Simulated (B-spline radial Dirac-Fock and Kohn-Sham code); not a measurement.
Z = 117 (tennessine), transition energy 1000 keV. These are calculated numbers from a radial B-spline solver; the model is a Dirac-Hartree-Slater potential of the neutral atom with a Latter tail (no hole, which puts coefficients of high multipoles low close above an edge), finite nucleus with surface currents. Subshells that would emit electrons below 1 keV are left out.

Question: A pure transition shows α(K) = 0.570, L1/L2 = 2.82 and L1/L3 = 18.0. What is its multipolarity?
A. E4
B. E3
C. E1
D. M3
E. E2
F. M2
G. M1
H. M4

Answer: D. For comparison, α(K), L1/L2, L1/L3 are E1 0.00752, 3.15, 19.8; E2 0.0313, 0.964, 18.0; E3 0.0657, 0.655, 18.9; E4 0.111, 0.524, 15.5; M1 0.265, 3.61, 819; M2 0.443, 3.50, 90.8; M4 0.740, 2.35, 7.24.
